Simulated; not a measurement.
HSi (SMILES [SiH]), doublet, geometry from GFN2-xTB.

The program was given this input:
Input:
```yaml
crystal:
  periodic: [false, false, false]
  atoms:
    - {symbol: Si, position_ang: [-0.00000000, -0.00000000, -0.10104690]}
    - {symbol: H, position_ang: [0.00000000, 0.00000000, 1.41465662]}
basis:
  gaussian:
    orbitals: aug-cc-pVTZ
hamiltonian:
  xc: pbe0
magnetization: {spin_polarized: true, initial_magnetization: 1}
```

What does this run give for the number of basis functions, total energy, <S^2>?


- number of basis functions = 73
- total energy = -289.868467 Ha
- <S^2> = 0.757
